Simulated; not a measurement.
Results of a calculation; reference values are marked as such.
Mc, 115 electrons, occupied as [Rn] 5f13 6d10 7s2 7p4 (a chosen configuration; the ground configuration is not known).

Level of theory: scalar-relativistic Kohn-Sham, r2SCAN, spin-unpolarised, spherical densities, finite nucleus; meta-GGA in the generalised Kohn-Sham scheme; Fermi nuclear charge, rms radius 6.1 fm (estimated from 0.836 A^(1/3) + 0.57 fm) (a radial shooting solver on a logarithmic mesh with Libxc functionals).

Energy parts (eV):
part                       energy
total                 -1372242.28
kinetic                1862509.63
electron-nucleus      -3696883.93
Hartree                 481631.36
exchange-correlation    -19499.34

Orbitals (lengths in bohr, moments of r in powers of bohr; r(90%) holds 90 % of the orbital's charge):
orbital  occ.  eigenvalue (eV)      <r^2>  r(90%)
1s          2        -207071.1  0.0001275  0.0179
2s          2        -42800.41   0.001846  0.0621
2p          6        -31495.47   0.001989  0.0662
3s          2        -11586.16    0.01209   0.152
3p          6        -8576.776    0.01490   0.170
3d         10        -6849.485    0.01283   0.162
4s          2        -3381.295    0.05393   0.312
4p          6        -2407.426    0.06958   0.356
4d         10        -1748.446    0.07528   0.376
4f         14        -1151.785    0.06763   0.368
5s          2        -916.7973     0.2069   0.604
5p          6        -592.1534     0.2802   0.706
5d         10        -348.2642     0.3550   0.804
6s          2        -188.1229     0.8194    1.20
5f         13        -125.6556     0.4863   0.968
6p          6         -95.0936      1.265    1.51
6d         10         -27.2245      2.282    2.08
7s          2         -21.6065      4.477    2.87
7p          4          -5.3468      10.60    4.54

The highest occupied level is 7p at -5.347 eV. Summed over all electrons, <r^2> = 97.84 bohr^2, which gives a Langevin (diamagnetic) susceptibility term of -77.5 x 10^-6 cm^3/mol.

The run behind this took 0.18 s of wall time on one thread (processor not recorded).
